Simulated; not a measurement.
Stepwise reaction of `[CH3][Ge]([CH3])([CH3])[F]` with water, as a gas-phase model of exchange steps in deposition or etching. ΔE in kJ/mol; ΔG adds harmonic PBE0-D4 terms to CCSD(T)/CBS, at 1 bar.

Computed with an electronic-structure code on PBE0-D4/def2-TZVP structures; ΔE is electronic, products minus reactants. CCSD(T)/CBS is the MP2 limit (def2-TZVPP, def2-QZVPP) plus CCSD(T) − MP2 in def2-TZVPP, frozen cores. This one scheme is used for every species. Functionals use def2-TZVPP. B3LYP here is the variant with VWN-RPA as its local correlation; programs differ in this. For Ge outer-core shells are correlated without core-valence functions, which leaves a few kJ/mol of doubt a bond. Scalar relativity is left out up to krypton. One conformer a species, not always the lowest.

| step | reaction | PBE-D4 | B3LYP-D4 | ωB97M-V | CCSD(T)/CBS | ΔG(600 K) |
| --- | --- | --- | --- | --- | --- | --- |
| 1 | `[CH3][Ge]([CH3])([CH3])[F]` + H₂O → `[CH3][Ge]([CH3])([OH])[F]` + CH₄ | -58.6 | -65.1 | -62.2 | -57.8 | -55.4 |

Question: Give the row of step 2, `[CH3][Ge]([CH3])([OH])[F]` + H₂O → `[CH3][Ge]([OH])([OH])[F]` + CH₄. (Estimate.)

Answer: The calculation gave: 
```json
{"step": "2", "reaction": "`[CH3][Ge]([CH3])([OH])[F]` + H₂O → `[CH3][Ge]([OH])([OH])[F]` + CH₄", "PBE-D4": "-54.6", "B3LYP-D4": "-61.0", "ωB97M-V": "-58.8", "CCSD(T)/CBS": "-53.8", "ΔG(600 K)": "-45.9"}
```

Question: By hand: ΔE of the 2 steps together at CCSD(T)/CBS.

Answer: (-57.8) + (-53.8) = -111.6 kJ/mol, or -55.8 kJ/mol a step.

In ΔE the steps differ by no more than 4.0 kJ/mol. All are downhill at CCSD(T)/CBS. ΔG lies between -55.4 and -45.9 kJ/mol a step. PBE-D4 differs from CCSD(T)/CBS by -0.8 to -0.8 kJ/mol a step. Only this route is followed, and other bonds may react first. Isolated molecules leave out the surface, adducts and barriers. Largest T1 diagnostic: 0.012.

Wall times of runs on species here (3 to 14 atoms): PBE-D4/def2-TZVPP single point (5 runs), 0.25 to 3.7 s each on 2 to 4 threads; PBE0-D4/def2-TZVP vibrational analysis (5 runs), 0.8 s to 3.9 min each on 2 to 4 threads, plus one NVIDIA H100 GPU for one of the runs. They ran on various AMD EPYC, Arm Neoverse and Intel Xeon processors (where recorded). Some hosts and some GPUs were shared, and the program was a development build.
